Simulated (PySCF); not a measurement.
Finite-field polarisability of At²⁺ (astatine, charge +2)

[Xe] 4f14 5d10 6s2 6p3, high-spin 4S determinant. All numbers are calculated (PySCF 2.14, scalar relativity through the core potential, in aug-cc-pwCVDZ-PP with ECP60MDF (6s5p4d1f, 48 functions)). Frozen: 5s2 5p6 5d10. Energy changes in a uniform field (μhartree):

| axis | F (au) | HF | MP2 | CCSD | CCSD(T) |
| --- | --- | --- | --- | --- | --- |
| x | 0.0035 | -98.282 | -97.015 | -96.774 | -96.813 |
| x | 0.007 | -393.167 | -388.098 | -387.137 | -387.292 |

Question: Derive α along x at CCSD(T) from the two fields.

Answer: With ΔE = −αF²/2 − γF⁴/24, α = −(16 ΔE(F) − ΔE(2F))/(6F²) = 15.81 bohr³.

Question: And the mean polarisability at each level?

Answer: HF 16.05, MP2 15.84, CCSD 15.80, CCSD(T) 15.81 bohr³.

Spin-orbit coupling is strong in this species (close to jj coupling), so the high-spin LS determinant is a model state, not a physical level.

A double-zeta set is small for polarisabilities.
